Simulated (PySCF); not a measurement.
Someone meant to run PBE0/pcseg-1 run with PySCF on germanium monoxide (GeO), singlet, geometry from GFN2-xTB.

Here is a job for PySCF.
```python
from pyscf import gto, scf, dft

mol = gto.Mole()
mol.atom = '''
    Ge   -0.000000   -0.000000   -0.315157
    O     0.000000    0.000000    1.260628
'''
mol.basis = 'pcseg-1'
mol.charge = 0
mol.spin = 0
mol.verbose = 4
mol.build()

mf = dft.RKS(mol)
mf0 = mf
mf = mf0.density_fit(auxbasis='def2-universal-jkfit')
mf0.xc = 'pbe0'
mf.kernel()
```

It wrote (shortened):

```
PySCF version 2.14.0

[INPUT] verbose = 4
[INPUT] num. atoms = 2
[INPUT] num. electrons = 40
[INPUT] charge = 0
[INPUT] spin (= nelec alpha-beta = 2S) = 0
[INPUT] symmetry False subgroup None
[INPUT] Mole.unit = angstrom
[INPUT] Symbol           X                Y                Z      unit          X                Y                Z       unit  Magmom
[INPUT]  1 Ge     0.000000000000   0.000000000000  -0.315157000000 AA    0.000000000000   0.000000000000  -0.595560416240 Bohr   0.0
[INPUT]  2 O      0.000000000000   0.000000000000   1.260628000000 AA    0.000000000000   0.000000000000   2.382241664958 Bohr   0.0

nuclear repulsion = 85.9694476058092
number of shells = 6
number of NR pGTOs = 107
number of NR cGTOs = 41
basis = pcseg-1
ecp = {}

******** <class 'pyscf.df.df_jk.DFRKS'> ********
method = DFRKS
initial guess = minao
damping factor = 0
level_shift factor = 0
DIIS = <class 'pyscf.scf.diis.CDIIS'>
diis_start_cycle = 1
diis_space = 8
diis_damp = 0
SCF conv_tol = 1e-09
SCF conv_tol_grad = None
SCF max_cycles = 50
direct_scf = False
XC library pyscf.dft.libxc version 7.1.2
    S. Lehtola, C. Steigemann, M. J. T. Oliveira, and M. A. L. Marques,  SoftwareX 7, 1–5 (2018)
XC functionals = LDA,VWN
    P. A. M. Dirac,  Math. Proc. Cambridge Philos. Soc. 26, 376 (1930)
    F. Bloch,  Z. Phys. 57, 545 (1929)
    S. H. Vosko, L. Wilk, and M. Nusair,  Can. J. Phys. 58, 1200 (1980)
radial grids:
    Treutler-Ahlrichs [JCP 102, 346 (1995); DOI:10.1063/1.469408] (M4) radial grids

becke partition: Becke, JCP 88, 2547 (1988); DOI:10.1063/1.454033
pruning grids: <function nwchem_prune>
grids dens level: 3
symmetrized grids: False
atomic radii adjust function: <function treutler_atomic_radii_adjust>
small_rho_cutoff = 0
Set gradient conv threshold to 3.16228e-05
Initial guess from minao.
tot grids = 34728
init E= -2147.7699575392
  HOMO = -0.311724256378845  LUMO = -0.111618413660261  gap/eV = 5.44516
cycle= 1 E= -2148.05812397936  delta_E= -0.288  |g|= 1.06  |ddm|= 1.71
  HOMO = -0.0613706907323057  LUMO = 0.0744120163272767  gap/eV = 3.69484
cycle= 2 E= -2143.28325668316  delta_E= 4.77  |g|= 3.47  |ddm|= 3.76
  HOMO = -0.270256475914766  LUMO = -0.0985410911472382  gap/eV = 4.67261
cycle= 3 E= -2148.30069154236  delta_E= -5.02  |g|= 0.224  |ddm|= 3.37
  HOMO = -0.273804316389974  LUMO = -0.10747143599387  gap/eV = 4.52615
cycle= 4 E= -2148.31848864516  delta_E= -0.0178  |g|= 0.0975  |ddm|= 0.452
  HOMO = -0.270778752357011  LUMO = -0.105716764446764  gap/eV = 4.49157
cycle= 5 E= -2148.32198326677  delta_E= -0.00349  |g|= 0.0252  |ddm|= 0.113
  HOMO = -0.271341954086565  LUMO = -0.105626494421662  gap/eV = 4.50935
cycle= 6 E= -2148.3220981406  delta_E= -0.000115  |g|= 0.0131  |ddm|= 0.0117
  HOMO = -0.271854641110428  LUMO = -0.105927421957774  gap/eV = 4.51511
cycle= 7 E= -2148.3221292155  delta_E= -3.11e-05  |g|= 0.00581  |ddm|= 0.00516
  HOMO = -0.271778934880792  LUMO = -0.1057775751081  gap/eV = 4.51713
cycle= 8 E= -2148.32213704529  delta_E= -7.83e-06  |g|= 0.00123  |ddm|= 0.00405
  HOMO = -0.271845580907241  LUMO = -0.105806597899124  gap/eV = 4.51815
cycle= 9 E= -2148.32213738473  delta_E= -3.39e-07  |g|= 6.37e-05  |ddm|= 0.000799
  HOMO = -0.271853264026455  LUMO = -0.105811417111623  gap/eV = 4.51823
cycle= 10 E= -2148.32213738563  delta_E= -9.07e-10  |g|= 1.13e-05  |ddm|= 5.73e-05
  HOMO = -0.271850737117317  LUMO = -0.105810585960469  gap/eV = 4.51818
Extra cycle  E= -2148.32213738502  delta_E= 6.16e-10  |g|= 5.4e-05  |ddm|= 4.22e-05
converged SCF energy = -2148.32213738502
```

**Question.** Why isn't this the intended calculation, and what should change?

**Answer.** xc was set on the first object after density_fit() had made a second one. The run ends without an error, but with the wrong result: -2148.32214 Eh against -2151.62120 Eh for the correct input, run without density fitting (3.30 Eh). Signs: functional in use LDA,VWN in place of pbe0. Mend: set xc ahead of density_fit(), or drop density fitting and set xc on the object that is run, as here.
```diff
 mf = dft.RKS(mol)
-mf0 = mf
-mf = mf0.density_fit(auxbasis='def2-universal-jkfit')
-mf0.xc = 'pbe0'
+mf.xc = 'pbe0'
 mf.kernel()
```
